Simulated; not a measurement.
cis-MnBr2(acac)2 (C₁₀H₁₄Br₂MnO₄). The state is a quartet with charge 0. Geometry PBE-D4/def2-SVP.

```xyz
31

Mn    1.184   -0.096    0.374
Br    2.195   -1.286    2.155
Br    3.193    0.849   -0.454
O    -0.553   -0.864    0.871
C    -1.302   -0.500    1.842
C    -2.484   -1.399    2.103
C    -1.081    0.641    2.644
C    -0.023    1.543    2.422
C     0.123    2.784    3.264
O     0.884    1.407    1.523
H    -3.202   -0.960    2.819
H    -2.995   -1.631    1.147
H    -2.109   -2.362    2.509
H    -1.795    0.862    3.447
H    -0.737    2.941    3.939
H     0.254    3.665    2.605
H     1.051    2.695    3.867
O     1.378   -1.590   -0.809
C     1.138   -1.633   -2.070
C     1.555   -2.920   -2.735
C     0.541   -0.597   -2.814
C     0.072    0.599   -2.231
C    -0.603    1.649   -3.077
O     0.177    0.895   -0.990
H     1.222   -2.980   -3.787
H     2.662   -2.996   -2.695
H     1.155   -3.779   -2.160
H     0.390   -0.748   -3.890
H    -0.839    1.286   -4.094
H     0.074    2.527   -3.153
H    -1.526    1.998   -2.573
```

The 6-31G sets use Cartesian d functions. B3LYP takes the VWN-RPA correlation. HSE06 is defined as in plane-wave codes, on full-range PBE exchange. Single mean-field runs in def2-TZVP are fitted with def2-universal-jkfit. At B3LYP-D4/6-31G, PBE0-D4/def2-SVP, HSE06-D4/def2-TZVP the charge 0 quartet is spin-contaminated (final ⟨S²⟩ up to 3.97, 3.75 for a pure state).

(1) Estimate the α-spin orbital energies around the gap (eV) with PBE-D4/def2-SVP, r2SCAN-D4/def2-TZVP, B3LYP-D4/6-31G, PBE0-D4/def2-SVP, HSE06-D4/def2-TZVP.

## Answers

(1) 
```json
{"orbital": "HOMO−9", "PBE-D4/def2-SVP": "-7.06", "r2SCAN-D4/def2-TZVP": "-7.76", "B3LYP-D4/6-31G": "-8.86", "PBE0-D4/def2-SVP": "-9.16", "HSE06-D4/def2-TZVP": "-8.85"}
{"orbital": "HOMO−8", "PBE-D4/def2-SVP": "-6.96", "r2SCAN-D4/def2-TZVP": "-7.69", "B3LYP-D4/6-31G": "-8.62", "PBE0-D4/def2-SVP": "-8.86", "HSE06-D4/def2-TZVP": "-8.52"}
{"orbital": "HOMO−7", "PBE-D4/def2-SVP": "-6.92", "r2SCAN-D4/def2-TZVP": "-7.41", "B3LYP-D4/6-31G": "-8.12", "PBE0-D4/def2-SVP": "-8.30", "HSE06-D4/def2-TZVP": "-8.00"}
{"orbital": "HOMO−6", "PBE-D4/def2-SVP": "-6.47", "r2SCAN-D4/def2-TZVP": "-6.95", "B3LYP-D4/6-31G": "-7.74", "PBE0-D4/def2-SVP": "-7.91", "HSE06-D4/def2-TZVP": "-7.60"}
{"orbital": "HOMO−5", "PBE-D4/def2-SVP": "-5.97", "r2SCAN-D4/def2-TZVP": "-6.40", "B3LYP-D4/6-31G": "-7.11", "PBE0-D4/def2-SVP": "-7.32", "HSE06-D4/def2-TZVP": "-7.03"}
{"orbital": "HOMO−4", "PBE-D4/def2-SVP": "-5.96", "r2SCAN-D4/def2-TZVP": "-6.40", "B3LYP-D4/6-31G": "-7.04", "PBE0-D4/def2-SVP": "-7.27", "HSE06-D4/def2-TZVP": "-7.00"}
{"orbital": "HOMO−3", "PBE-D4/def2-SVP": "-5.73", "r2SCAN-D4/def2-TZVP": "-6.25", "B3LYP-D4/6-31G": "-6.92", "PBE0-D4/def2-SVP": "-7.10", "HSE06-D4/def2-TZVP": "-6.81"}
{"orbital": "HOMO−2", "PBE-D4/def2-SVP": "-5.71", "r2SCAN-D4/def2-TZVP": "-6.25", "B3LYP-D4/6-31G": "-6.91", "PBE0-D4/def2-SVP": "-7.09", "HSE06-D4/def2-TZVP": "-6.78"}
{"orbital": "HOMO−1", "PBE-D4/def2-SVP": "-5.67", "r2SCAN-D4/def2-TZVP": "-6.17", "B3LYP-D4/6-31G": "-6.82", "PBE0-D4/def2-SVP": "-7.05", "HSE06-D4/def2-TZVP": "-6.74"}
{"orbital": "HOMO", "PBE-D4/def2-SVP": "-5.55", "r2SCAN-D4/def2-TZVP": "-5.99", "B3LYP-D4/6-31G": "-6.60", "PBE0-D4/def2-SVP": "-6.82", "HSE06-D4/def2-TZVP": "-6.54"}
{"orbital": "LUMO", "PBE-D4/def2-SVP": "-3.76", "r2SCAN-D4/def2-TZVP": "-4.14", "B3LYP-D4/6-31G": "-3.87", "PBE0-D4/def2-SVP": "-3.83", "HSE06-D4/def2-TZVP": "-4.14"}
{"orbital": "LUMO+1", "PBE-D4/def2-SVP": "-3.66", "r2SCAN-D4/def2-TZVP": "-4.00", "B3LYP-D4/6-31G": "-3.60", "PBE0-D4/def2-SVP": "-3.53", "HSE06-D4/def2-TZVP": "-3.82"}
{"orbital": "LUMO+2", "PBE-D4/def2-SVP": "-2.50", "r2SCAN-D4/def2-TZVP": "-2.57", "B3LYP-D4/6-31G": "-1.99", "PBE0-D4/def2-SVP": "-1.71", "HSE06-D4/def2-TZVP": "-2.20"}
{"orbital": "LUMO+3", "PBE-D4/def2-SVP": "-2.39", "r2SCAN-D4/def2-TZVP": "-2.43", "B3LYP-D4/6-31G": "-1.83", "PBE0-D4/def2-SVP": "-1.56", "HSE06-D4/def2-TZVP": "-2.05"}
{"orbital": "LUMO+4", "PBE-D4/def2-SVP": "0.37", "r2SCAN-D4/def2-TZVP": "0.76", "B3LYP-D4/6-31G": "1.34", "PBE0-D4/def2-SVP": "1.14", "HSE06-D4/def2-TZVP": "0.47"}
{"orbital": "LUMO+5", "PBE-D4/def2-SVP": "0.67", "r2SCAN-D4/def2-TZVP": "0.80", "B3LYP-D4/6-31G": "1.48", "PBE0-D4/def2-SVP": "1.80", "HSE06-D4/def2-TZVP": "0.89"}
{"orbital": "β HOMO", "PBE-D4/def2-SVP": "-5.45", "r2SCAN-D4/def2-TZVP": "-5.91", "B3LYP-D4/6-31G": "-6.56", "PBE0-D4/def2-SVP": "-6.78", "HSE06-D4/def2-TZVP": "-6.49"}
{"orbital": "β LUMO", "PBE-D4/def2-SVP": "-4.05", "r2SCAN-D4/def2-TZVP": "-3.88", "B3LYP-D4/6-31G": "-3.15", "PBE0-D4/def2-SVP": "-2.78", "HSE06-D4/def2-TZVP": "-3.20"}
```

Time and hardware: 5 timed runs behind this (inputs of 31 atoms) took 4.3 to 15 s of wall time each (median 5.5 s), on one NVIDIA H100 GPU, with 2 threads of AMD EPYC 7R13. Of these: B3LYP-D4/6-31G single point, 4.3 s; PBE-D4/def2-SVP single point, 5.5 s; PBE0-D4/def2-SVP single point, 5.5 s; r2SCAN-D4/def2-TZVP single point, 10 s. Launch command: `dft run in.yaml --threads 2 --pin off --events-out ev --progress --plain --max-ram 22528MiB --backend cuda --devices 0, --max-vram 18GiB`. This isn't a like-for-like benchmark. The hosts and some GPUs were shared, so the times are rough. The program was a development build.
